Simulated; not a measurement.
## Which isomer of C3H5BS gives these data?

These gas-phase data were calculated for one isomer of C3H5BS at B3LYP-D3(BJ)/def2-SVP (harmonic, unscaled wavenumbers; equilibrium rotational constants with average atomic masses):

```
rotational constants            : 6.081, 2.919, 2.058 GHz
all wavenumbers above 1500 cm⁻¹ : 3472, 2915, 2691, 2662, 2589, 2223
```

Candidates:

(1) `BC#CCS`, a singlet
(2) `BCC#CS`, a singlet
(3) `B[C@@H](S)C#C`, a singlet

Problem. Which structure fits?

Solution. Candidate (3). The band at 3472 cm⁻¹ lies where the ≡C–H stretch is expected; (1), (2) have no mode between 3300 and 3560 cm⁻¹.

The same quantities for all candidates:

```tsv
	rotational constants (GHz)	wavenumbers above 1500 cm⁻¹	E above the lowest, B3LYP-D3(BJ)/def2-SVP (kcal/mol)
(1)	15.89, 1.54, 1.427	3098, 3048, 2673, 2655, 2570, 2258	0.0
(2)	24.64, 1.391, 1.328	3024, 2936, 2669, 2618, 2573, 2295	10.4
(3)	6.081, 2.919, 2.058	3472, 2915, 2691, 2662, 2589, 2223	16.6
```

Each candidate is one conformer. Programs: an electronic-structure code.

Time and hardware: 6 timed runs behind this (inputs of 10 atoms) took 23 s to 2 min of wall time each (median 85 s), on 2 threads of Intel Xeon Platinum 8259CL (Skylake/Cascade Lake). The hosts were shared with other jobs. The program was a development build.
